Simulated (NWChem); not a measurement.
|  | SMILES | formula | geometry optimised at |
|---|---|---|---|
| A | Cl/C=C\Br | C2H2BrCl | PBE0/def2-SVP |
| B | Br/C=C\Br | C2H2Br2 | PBE0/def2-SVP |
| C | [Cl][Sb]([SiH3])[Cl] | SiSbH3Cl2 | PBE0/def2-SVP |
| D | Br/C=C\I | C2H2BrI | PBE0/def2-SVP |

Rank by lowest singlet excitation energy, lowest first, as NWChem gives it at PBE0/def2-SVPD, TDA; def2 core potentials past Kr.

C (4.00 eV), D (4.58 eV), B (5.27 eV), A (5.57 eV)
